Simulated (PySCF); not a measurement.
**Calculated properties of `[H]/[C]=C(/CF)COC(C)=O` [radical]**

Compound: C₆H₈FO₂ (doublet state).
SMILES with atom numbers: `[H]/[C:1]=[C:2](/[CH2:3][F:4])[CH2:5][O:6][C:7]([CH3:8])=[O:9]` (hydrogens: H10 on C1; H11, H12 on C3; H13, H14 on C5; H15, H16, H17 on C8)

Geometry (GFN2-xTB, Å), atoms numbered from 1 in this order:
```
atom  x, y, z in Å
C1    -1.8402    0.8544    1.1228
C2    -1.5308    0.1093    0.1133
C3    -2.2024   -1.2061   -0.1964
F4    -2.6609   -1.2228   -1.4942
C5    -0.3763    0.4467   -0.8469
O6     0.8383   -0.1115   -0.3687
C7     1.5144    0.5923    0.5526
C8     2.7700   -0.1269    0.9628
O9     1.1530    1.6586    0.9718
H10   -1.5190    1.7635    1.5721
H11   -1.4859   -2.0320   -0.1104
H12   -3.0650   -1.3756    0.4526
H13   -0.5630   -0.0102   -1.8194
H14   -0.2732    1.5319   -0.9345
H15    2.7803   -0.2380    2.0444
H16    2.8239   -1.0978    0.4814
H17    3.6299    0.4762    0.6800
```

GFN2-xTB geometry:

* Point group of the GFN2-xTB geometry: C1
* Rotational constants A, B, C of the GFN2-xTB geometry: 3.379, 0.890, 0.793 GHz

**UKS B3LYP, pcH-1 on C F H O, non-relativistic, mean-field spin-orbit, GIAO (PySCF)**

* Isotropic g value: 2.00219
* Principal g values: 2.00179, 2.00224, 2.00255
* Spin squared ⟨S²⟩: 0.759
* Largest Mulliken spin population: 1.04 on C1
* Largest isotropic hyperfine couplings (means over sets of like nuclei): 13C +285.6 (C1), 13C +74.0 (C5), 13C +61.7 (C3), 1H +45.8 (H10), 13C -14.7 (C2) MHz

Monoisotopic mass from the formula: 131.0508 u.

With B = h/(8π²I), that is 505.379 GHz u Å² over I, the principal moments of inertia are 149.6, 568.1 and 637.4 u Å² (most abundant isotopes); the inertial defect Ic − Ia − Ib is -80.3 u Å² (zero for a rigid planar frame, negative otherwise). g_iso is shifted by about -130 ppm from the free-electron value 2.002319; the principal values span 0.0008. ⟨S²⟩ is 0.009 above the pure-spin value S(S + 1) = 0.75. At 9.50 GHz, hν = g·μB·B₀ (B₀ the magnetic field) puts the centre of the isotropic spectrum, to first order, at 339.0 mT. The rotational constants make it an asymmetric top with κ = (2B − A − C)/(A − C) = -0.93, nearer the prolate limit (−1).

The structure is a single GFN2-xTB conformer in the gas phase; no vibrational or solvent corrections. Hyperfine couplings depend on the geometry, which wasn't re-optimised at a DFT level. Couplings of like nuclei are plain means over topologically equivalent atoms, as if these changed places fast (by rotation of a methyl-like group, say); in this geometry the members of some sets differ.

Cost: the PySCF run behind this (17 atoms in its input) took 2.6 min (wall time) on one thread of Arm Neoverse N1, with a peak memory of 1.1 GiB. The host was shared with other jobs, which can slow a run.
